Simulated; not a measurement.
`CN([SiH2]O)[SiH2]Cl` + `[NH2][Al]1[CH2][CH2]1` → `CN([SiH3])[SiH2]O` + `[NH2][Al]1[CH2][CH]1Cl`  (redistribution)

Program: an electronic-structure code. Geometries: PBE0-D4/def2-TZVP. ΔE: electronic, gas phase. CCSD(T)/CBS is the MP2 limit (def2-TZVPP, def2-QZVPP) plus CCSD(T) − MP2 in def2-TZVPP, frozen cores. One conformer a species, not always the lowest. Close contacts that the SMILES don't draw, and that count in the energies: Cl···Al 2.50 Å in `[NH2][Al]1[CH2][CH]1Cl`.

```json
{"species": "`CN([SiH2]O)[SiH2]Cl`", "CCSD/CBS(def2) energy (Eh)": "-1210.78362"}
{"species": "`[NH2][Al]1[CH2][CH2]1`", "CCSD/CBS(def2) energy (Eh)": "-376.38383"}
{"species": "`CN([SiH3])[SiH2]O`", "CCSD/CBS(def2) energy (Eh)": "-751.55305"}
{"species": "`[NH2][Al]1[CH2][CH]1Cl`", "CCSD/CBS(def2) energy (Eh)": "-835.55142"}
```

Task: Work out ΔE.

Result: ΔE = (-751.55305) + (-835.55142) − (-1210.78362) − (-376.38383) = 0.06298 Eh = +39.5 kcal/mol. CCSD(T)/CBS gives +38.6 kcal/mol.

Largest T1 diagnostic among the species: 0.012.

In def2-TZVPP, CCSD(T) changes the Hartree–Fock value by −2.5 kcal/mol (the triples alone add −0.9 kcal/mol) and MP2 changes it by −1.4 kcal/mol. From PBE to PBE0 (25 % exact exchange), in def2-TZVPP and without D4, ΔE moves by +1.5 kcal/mol.

Wall-clock times of runs on species here (10 to 14 atoms): PBE0-D4/def2-TZVPP single point (4 runs), 2.3 to 10 s each on 2 to 4 threads, plus one NVIDIA H100 GPU for 2 of the runs; PBE0-D4/def2-TZVP vibrational analysis, 1.8 min on 2 threads. They ran on various AMD EPYC, Arm Neoverse and Intel Xeon processors. The hosts and some GPUs were shared with other jobs. The program was a development build.
